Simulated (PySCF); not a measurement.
## La(CH3)3 at several levels of theory

Computed with PySCF 2.14.0 (density fitting, no spin-orbit coupling) at the geometry relaxed with PBE0:

```xyz
13
La(CH3)3 (singlet)
La    0.0000    0.0000    0.8929
C     2.3056    0.0011   -0.0410
H     2.4028    0.7748   -0.8280
H     3.0982    0.2164    0.7042
H     2.5707   -0.9650   -0.5132
C    -1.1537    1.9961   -0.0410
H    -1.8724    1.6934   -0.8280
H    -1.7365    2.5749    0.7042
H    -0.4496    2.7088   -0.5132
C    -1.1519   -1.9972   -0.0410
H    -0.5304   -2.4683   -0.8280
H    -1.3617   -2.7913    0.7042
H    -2.1210   -1.7438   -0.5132
```

| level | basis | state | HOMO (eV) | gap (eV) | charge on La1 (e) | population of f-type functions on La1 (polarisation alone where 4f lies in the core) | dipole about the centre of mass (D) | largest force component (eV/Å) |
| --- | --- | --- | --- | --- | --- | --- | --- | --- |
| PBE0 | La lcecp-1-SVP with ECP46, C def2-SVP, H def2-SVP | singlet | -6.05 | 4.49 | 1.15 | 0.04 | 4.71 | 0.01 |
| revPBE | the same | singlet | -4.82 | 2.71 | 1.00 | 0.04 | 4.30 | 0.28 |
| PBE0 | La lcecp-1-TZVP with ECP46, C def2-TZVP, H def2-TZVP | singlet | -6.13 | 4.51 | 1.51 | 0.05 | 4.93 | 0.29 |

In the lcecp rows the 4f levels are missing from HOMO and gap, and the state counts the valence alone.

Charges are Mulliken's, which hang on the basis. The relaxation used the grid (50, 194), these runs (75, 302) or, all-electron (x2c bases, spin-free X2C Hamiltonian), (99, 590).

**Question.** What does wB97X with La lcecp-1-SVP with ECP46, C def2-SVP, H def2-SVP give here?

**Answer.** state singlet, HOMO (eV) -8.37, gap (eV) 8.48, charge on La1 (e) 1.22, population of f-type functions on La1 (polarisation alone where 4f lies in the core) 0.05, dipole about the centre of mass (D) 5.20, largest force component (eV/Å) 0.72. Time: 8.6 s on 2 threads of Arm Neoverse V2, on a shared host, from an already converged density.

In the first row's basis the gap widens with exact exchange: 2.7 eV for revPBE (none); 4.5 eV for PBE0 (a fixed share); 8.5 eV for wB97X (rising or full at long range).
